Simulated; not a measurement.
C$_{3}$H$_{11}$AlS, SMILES `[CH3][Al-]([CH3])([CH3])[SH2+]`. Total charge 0; spin multiplicity 1.

```xyz
16

C     0.3657    1.2267    1.4429
Al    0.2220    0.1047   -0.1749
C     1.5114   -1.3700   -0.4032
C    -0.6305    0.8816   -1.7745
S    -1.7898   -1.3750    0.5378
H     1.1870    1.9450    1.3342
H     0.5812    0.6468    2.3467
H    -0.5367    1.8174    1.6339
H     1.7075   -1.9155    0.5259
H     1.1947   -2.0987   -1.1563
H     2.4782   -0.9758   -0.7385
H    -0.9269    0.1249   -2.5081
H     0.0701    1.5527   -2.2855
H    -1.5157    1.4822   -1.5397
H    -1.3456   -1.6675    1.7717
H    -2.5725   -0.3797    0.9874
```

Q: What are the harmonic wavenumbers in cm⁻¹ at PBE0-D4/def2-TZVP (finite differences of forces, unscaled)? (Estimate.)

A: The calculation gave: 71, 98, 100, 110, 110, 120, 153, 163, 164, 214, 390, 419, 519, 568, 583, 593, 640, 646, 707, 741, 743, 1198, 1213, 1214, 1217, 1441, 1441, 1442, 1451, 1451, 1454, 2712, 2725, 3020, 3022, 3023, 3092, 3094, 3095, 3102, 3106, 3107.

Q: Is this a minimum?

A: Yes, all 42 modes are real.

Q: Give the ideal-gas thermochemistry at 298.15 K and 1 bar (rigid rotor, harmonic oscillator; point group Cs, symmetry number 1).

A: Zero-point energy 325.8 kJ/mol; H(298) − E = 358.9 kJ/mol; entropy 435.6 J/(mol·K), of which translation 167.0, rotation 117.4, vibration 151.2; G(298) − E = 229.0 kJ/mol. Modes under 100 cm⁻¹ are hindered rotations or soft bends, so the harmonic entropy is rough.

Wall times of runs on this molecule (16 atoms): PBE0-D4/def2-TZVP relaxation, 2.2 min; PBE0-D4/def2-TZVP vibrational analysis, 5.7 min. They ran on 4 threads of Arm Neoverse V2. The hosts were shared with other jobs. The program was a development build.
